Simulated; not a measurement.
Coupled-cluster diagnostics for trans-NiH2(PH3)2 (NiP₂H₈).

Geometry of the singlet (PBE-D4/def2-SVP):

```xyz
11

Ni    0.1082    0.0762    0.1066
H     1.0735    0.7618    1.0422
P     1.4889   -1.3778   -0.4855
H     1.7740   -1.5054   -1.8866
H     1.1451   -2.7543   -0.2663
H     2.8496   -1.4767   -0.0336
H    -0.8684   -0.6175   -0.8391
P    -1.4561    1.4013    0.5167
H    -2.6927    0.8555    1.0004
H    -2.0221    2.1275   -0.5848
H    -1.3999    2.5095    1.4299
```

Correlated methods freeze 15 core orbitals; core or outer-core shells of Ni are correlated, in sets that lack core-valence functions.

Task: Estimate the CCSD(T) correlation energy, the shares of MP2 and (T), T1 and the reference's ⟨S²⟩ for: charge 0, singlet, own geometry in def2-TZVP; and the rough time on 2 threads of Intel Xeon 6975P-C on a shared host.

Result: 
```csv
state,basis,correlation (eV),MP2 share (%),(T) share (%),T1,⟨S²⟩ (pure),wall time,remarks
"charge 0, singlet, own geometry",def2-TZVP,-30.483,98.3,4.0,0.050,0.00 (0.00),26 s,"large T1, restricted SCF unstable"
```
Customary marks for T1 are 0.02 (closed shells), 0.045 (open shells) and about 0.05 (3d metals). T1 exceeds 0.02 in 1 of 1 rows and 0.045 in 1; the higher it lies, the less the single-reference result can be trusted.
